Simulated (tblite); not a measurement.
Give a GFN2-xTB geometry of InChI=1S/C6H8N/c1-2-7-6-4-3-5-6/h1-2H,3-5H2. (Doublet state.)

```xyz
15
C6H8N angstrom
C      2.915    0.306   -0.182
C      2.322   -0.847   -0.075
N      1.041   -1.153   -0.560
C      0.013   -0.457   -0.408
C     -1.384   -0.679   -0.914
C     -1.832    0.568   -0.129
C     -0.382    0.798    0.336
H      2.686    1.239   -0.647
H      2.805   -1.718    0.352
H     -1.472   -0.601   -1.997
H     -1.827   -1.623   -0.601
H     -2.527    0.356    0.680
H     -2.239    1.366   -0.745
H      0.085    1.704   -0.048
H     -0.210    0.749    1.410
```

Any rigid rotation of these coordinates is as good. Atoms count from 1 in this order. C2 (carbon bonded to C, N and H) is planar (angles 125.5°, 122.8° and 111.5°, sum 359.9°, 0.03 Å off the plane of its three neighbours). The C–C distances run from 1.300 Å (C1=C2, drawn double) to 1.540 Å (C5–C6, drawn single), a spread of 0.240 Å. C4 (carbon bonded to 2 C and N) is planar (angles 137.4°, 129.9° and 92.6°, sum 359.9°, 0.02 Å off the plane of its three neighbours). Of the pairs four or more bonds apart, C1···C7 is among the closest relative to their van der Waals radii: 3.37 Å, 99 % of the sum of Bondi's values.

Bonds between heavy atoms (Å): C1=C2 1.300, C2–N3 1.404, N3=C4 1.251, C4–C5 1.502, C5–C6 1.540, C6–C7 1.540, C4–C7 1.512.

Computed geometry: GFN2-xTB, gas phase. This method treats the open shell by occupation alone, without spin polarisation.

Point group: C1 (no symmetry element, even within 0.4 Å). Its GFN2-xTB frequencies are all real (lowest 61 cm⁻¹). Torsions: C1–C2–N3–C4 -47°.

One conformer stands for the species.

Wall times with 15 atoms in the input: GFN2-xTB harmonic vibrations run, 0.29 s; GFN2-xTB geometry optimisation, 0.33 s. They ran on one thread of Arm Neoverse V2. Each time covers all that its run computed. The hosts were shared with other jobs.
